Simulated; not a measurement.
Exchange energies: the exact (Fock) value of the Kohn-Sham orbitals and density-functional approximations, as 100 (|E| - |E exact|)/|E exact|, negative where the magnitude is too small. Species: Al9+ [He] 2s2; B+ [He] 2s2; Th4+ [Rn]. All-electron calculation, non-relativistic Kohn-Sham, PBE, spin-polarised, spherical densities, point nucleus. Program: a radial shooting solver on a logarithmic mesh with Libxc functionals. Every spin shell is full or empty, so the densities are truly spherical. Functionals are evaluated on that one density, not self-consistently.

functional,Al9+,B+,Th4+
exact (hartree),-10.0439,-3.48367,-414.734
LDA,-12.54,-12.96,-3.66
B88,-0.11,-0.16,+0.02
PBEsol,-5.15,-5.31,-1.76
revPBE,+0.26,+0.29,-0.30
RPBE,+0.58,+0.64,-0.27
OPTX,-0.01,+0.02,+1.97
WC,-2.92,-3.04,-0.64
B86b,-0.05,-0.10,-0.05
G96,-0.07,-0.16,+0.43
EV93,+4.43,+4.73,-0.59
TPSS,+0.55,+0.50,-0.50
SCAN,-0.41,-0.26,0.00
Tao-Mo,+0.70,+0.66,-0.87
TASK,-3.24,-2.47,-1.77
MVS,-0.72,-0.46,+0.02

Time and hardware: 3 timed runs behind this took 0.13 to 0.43 s of wall time each, on one thread (processor not recorded).
